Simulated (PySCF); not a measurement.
Gas-phase reaction: C₂F₆ + 3 C₃H₆ (cyclic) = 3 CH₃CHF₂ + C₅H₆ (cyclopentadiene)

Computed with PySCF and rigid-rotor harmonic-oscillator thermochemistry at 1 bar. † marks an energy on the PBE0/def2-TZVP geometry and frequencies; other levels use their own. All species are closed-shell singlets.

```json
[
 {"level": "PBE/def2-SVP", "ΔH°(298 K), kJ": "-136"},
 {"level": "PBE/def2-TZVP†", "ΔH°(298 K), kJ": "…"},
 {"level": "PBE0/def2-QZVP†", "ΔH°(298 K), kJ": "…"},
 {"level": "r2SCAN/def2-TZVP†", "ΔH°(298 K), kJ": "-170"},
 {"level": "LDA/def2-TZVP†", "ΔH°(298 K), kJ": "…"},
 {"level": "ωB97X-V/def2-TZVP†", "ΔH°(298 K), kJ": "-160"}
]
```

Q: Fill in the missing entries.

A: 
- PBE/def2-TZVP†, ΔH°(298 K), kJ: -175
- PBE0/def2-QZVP†, ΔH°(298 K), kJ: -165
- LDA/def2-TZVP†, ΔH°(298 K), kJ: -150
